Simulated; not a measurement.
The promethium ion Pm3+, configuration [Xe] 4f2 6p2 (not the ground configuration). Method: Dirac Kohn-Sham, exchange-only PBE, spin-unpolarised, spherical densities, finite nucleus; open shells are shared between the two j in proportion to 2j + 1; Fermi nuclear charge, rms radius 4.962 fm; computed with a radial shooting solver on a logarithmic mesh with Libxc functionals.

X-ray form factor f0, the Fourier transform of the density (f0(0) = 58):

| sin(theta)/lambda (1/angstrom) | f0 (electrons) |
|---|---|
| 0.05 | 56.996 |
| 0.1 | 54.511 |
| 0.15 | 51.491 |
| 0.2 | 48.449 |
| 0.25 | 45.472 |
| 0.3 | 42.573 |
| 0.4 | 37.288 |
| 0.5 | 32.967 |
| 0.6 | 29.458 |
| 0.8 | 23.945 |
| 1 | 19.990 |
| 1.25 | 16.779 |
| 1.5 | 14.554 |
| 2 | 10.813 |

The calculation behind this took 0.15 s of wall time on one thread (processor not recorded).
